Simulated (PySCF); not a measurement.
CH7GeNSi

The system: CH7GeNSi, a carbene (divalent C1, bonded to 1 Ge + 1 N); neutral, triplet. The structure, one conformer, was relaxed in the gas phase by PBE0-D3(BJ)/def2-SVP. No frequency run checks that it is a minimum.

This triplet is an excited state: in a carbene with lone-pair donors on the centre (N) the singlet is known to lie well below it (the gap isn't computed here), so the molecule in its ground state shows no EPR spectrum.

SMILES: [SiH3]N[C][GeH3]

Coordinates in Å:
```
C1      0.331   -0.919    0.181
N2      0.928    0.066   -0.542
Si3     1.165    1.698    0.079
Ge4    -1.468   -1.600    0.213
H5      1.433   -0.216   -1.383
H6      2.016    1.710    1.307
H7      1.837    2.459   -1.014
H8     -0.157    2.304    0.412
H9     -1.570   -2.627    1.351
H10    -2.492   -0.465    0.453
H11    -1.820   -2.292   -1.125
```

EPR values by unrestricted B3LYP, IGLO-III on C N Si, def2-TZVP-core on Ge, pcH-1 on H (-core: s and p functions uncontracted, three tight s functions added).

Question: Predict g and the largest hyperfine couplings. Where does the spin sit?

Answer: g = 2.0010, 2.0014, 2.0027. The zero-field splitting dominates the spectrum: D = 0.5 cm⁻¹, |E| = 0.023 cm⁻¹ (spin-spin and spin-orbit parts, DFT, rough). The spin sits on C1 (82 %, bonded to 1 Ge + 1 N) by Mulliken populations.
```json
{"atom": "C1", "isotope": "13C", "isotropic (MHz)": "192.0", "dipolar, principal values (MHz)": "-65.9, 14.6, 51.3"}
{"atom": "H5", "isotope": "1H", "isotropic (MHz)": "65.9", "dipolar, principal values (MHz)": "-7.6, -5.1, 12.6"}
{"atom": "H11", "isotope": "1H", "isotropic (MHz)": "51.5", "dipolar, principal values (MHz)": "-2.7, -1.9, 4.7"}
{"atom": "H10", "isotope": "1H", "isotropic (MHz)": "50.7", "dipolar, principal values (MHz)": "-2.7, -1.9, 4.6"}
{"atom": "Si3", "isotope": "29Si", "isotropic (MHz)": "-35.2", "dipolar, principal values (MHz)": "-4.2, 1.4, 2.8"}
{"atom": "Ge4", "isotope": "73Ge", "isotropic (MHz)": "-27.9", "dipolar, principal values (MHz)": "-5.0, 2.3, 2.8"}
```

Question: How do the isotropic couplings move with BHandHLYP?

Answer: C1 192.0 to 216.0 MHz, H5 65.9 to 63.7 MHz, H11 51.5 to 49.0 MHz, H10 50.7 to 48.3 MHz.

Hyperfine couplings lack scalar relativity, which matters from Cu on.

Of two timed runs behind this (inputs of 11 atoms), the shorter took 2.2 min of wall time and the longer 2.3 min, on one thread of Arm Neoverse V1. The hosts were shared with other jobs.
